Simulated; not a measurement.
The gradient vanishes at this geometry of [pentafluorosilicate]− (point group C4v).

```xyz
6

F     -1.0181    -1.1680    -0.6571
Si     0.0084    -0.0224     0.0111
F      1.1738    -0.5538    -1.0712
F     -0.9226    -0.1182     1.4025
F     -0.5102     1.3645    -0.6727
F      1.2687     0.4977     0.9875
```
Charge -1, spin multiplicity 1.

**Question.** Minimum or saddle, according to PBE/def2-TZVPD, restricted?

**Answer.** First-order saddle, 96i cm⁻¹. Modes (cm⁻¹): 96i, 280, 280, 412, 442, 448 (the lowest ones). The lowest imaginary mode moves mainly F3, F4, F6, F1. Stepping along it and relaxing lowers the energy by 2.87 kcal/mol: the bonds are kept (that point against this one: sorted bond angles differing by up to 35°), and the point group is then D3h (minimum).
